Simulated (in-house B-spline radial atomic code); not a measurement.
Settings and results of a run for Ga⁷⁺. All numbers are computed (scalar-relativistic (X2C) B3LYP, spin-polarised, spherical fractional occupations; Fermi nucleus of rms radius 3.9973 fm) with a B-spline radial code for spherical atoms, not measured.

Command:
```bash
python run_scf.py task.json out
```
Settings (nuclear radius in fm, mass in u):
```
Z                31
configuration    [Ar] 3d6
hamiltonian      x2c
method           b3lyp
spin_polarised   True
nucleus          fermi
rms_radius       3.9973
atomic_mass      68.92557
speed_of_light   137.035999084
```

Output (hartree, bohr):
```
 radial grid: 64 intervals, B-splines of order 8, outer radius 8.961 bohr

 iter        energy (Eh)    residual
    1       -1903.096380    1.23e+00
    2       -1920.147821    7.69e-01
    3       -1926.271413    2.01e-01
    4       -1926.798428    5.07e-02
    5       -1926.818450    2.77e-02
    6       -1926.829282    1.24e-03
    7       -1926.829299    2.78e-05
    8       -1926.829299    2.00e-06
    9       -1926.829299    1.94e-07

 total energy                     -1926.82930
 kinetic                            1965.3236
 electron-nucleus                  -4515.5811
 Hartree                             694.8514
 exact exchange                      -13.9632
 exchange-correlation                -57.4599

 orbital      occ     eigenvalue          <r>       <r^2>       <1/r>       r_max
 1s up      1.000      -382.8886    0.0482326  0.00314265     31.8859     0.03136
 1s down    1.000      -382.8878    0.0482318   0.0031425     31.8861     0.03136
 2s up      1.000       -52.7845     0.217524   0.0558755     6.94174      0.1824
 2s down    1.000       -52.6232     0.217092   0.0556392     6.95649      0.1822
 2p up      3.000       -46.6693     0.190733   0.0445992     6.71836      0.1464
 2p down    3.000       -46.5361     0.190217   0.0443302     6.73236      0.1462
 3s up      1.000       -11.0752     0.625425    0.448462     2.29783      0.5548
 3s down    1.000       -10.7885     0.628829    0.453528     2.28032      0.5561
 3p up      3.000        -9.1834     0.637577    0.473431     2.15697      0.5527
 3p down    3.000        -8.8773     0.642779    0.481521     2.13553      0.5547
 3d up      5.000        -6.0987     0.646551     0.50518     1.92171      0.4959
 3d down    1.000        -5.6353     0.663748     0.53541     1.88378      0.5032
```

Cost of the run: 0.27 s on 1 thread of Arm Neoverse V2, on a shared host.

Caution: exact exchange at fractional occupations of open shells leaves self-interaction of up to several eV.

One-electron X2C: radii and densities carry no picture-change correction, so inner-shell <1/r> comes out high (for 1s by about 2 % at Z = 33, 5 % at 54, 10 % at 75, 30 % at 118) and <r> low.
